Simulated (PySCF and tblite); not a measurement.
Results of a calculation; reference values are marked as such.
C₆H₈O₂, numbered as in [CH3:1][O:2][C@H:3]1[CH:4]=[CH:5][C:6](=[O:7])[CH2:8]1.

The ensemble was built from 90 distance-geometry starts (ETKDG and KDG, MMFF94s, GFN2-xTB) and rests on PBE0-D3(BJ)/def2-SVP geometries. Weights use CAM-B3LYP-D3(BJ)/def2-TZVP (IEF-PCM, chloroform) energies plus GFN2-xTB zero-point and thermal terms (modes under about 100 cm⁻¹ blended into free rotors). Symmetry numbers and mirror images are counted. Conformers within 3 kcal/mol (GFN2-xTB free energy) were kept, 8 at most. Couplings: B3LYP/pcSseg-1 with pcJ-1 on H (gas phase; spin-dipole term only for pairs with B, N, F, Si or P). Couplings are for ¹H. Of two unlike H on one atom, a is the less shielded (WP04/pcSseg-1 (IEF-PCM, chloroform)). Codes: tblite and PySCF.

Torsions listed: C1–O2–C3–C8. The 5-ring runs over atoms 3–4–5–6–8.

| conformer | shape | weight % |
| --- | --- | --- |
| 1 | 5-ring flat; -74° | 66.0 |
| 2 | 5-ring envelope (ring torsions -2, -6, 11, -12, 9°); -165° | 34.0 |

Dihedral angles along the coupling paths:

```tsv
coupling	conformer	dihedral (°)
³J(H3,H4)	1	71
³J(H3,H4)	2	70
³J(H3,H8b)	1	-140
³J(H3,H8b)	2	-140
³J(H3,H8a)	1	-18
³J(H3,H8a)	2	-19
³J(H4,H5)	1	-2
³J(H4,H5)	2	-1
```

**Question.** What are these vicinal couplings in each conformer, and averaged?

**Answer.** 
```
  coupling  conformer  dihedral (°)  J (Hz)  average (Hz)
 ³J(H3,H4)          1            71     2.9           2.7
 ³J(H3,H4)          2            70     2.3           2.7
³J(H3,H8b)          1          -140     2.6           2.9
³J(H3,H8b)          2          -140     3.4           2.9
³J(H3,H8a)          1           -18     6.4           6.7
³J(H3,H8a)          2           -19     7.3           6.7
 ³J(H4,H5)          1            -2     6.5           6.6
 ³J(H4,H5)          2            -1     6.7           6.6
```

The calculation behind this (16 atoms in its input) took 5.2 min of wall time on one thread of Intel Xeon at 2.7 GHz. The host was shared, so the time is rough.
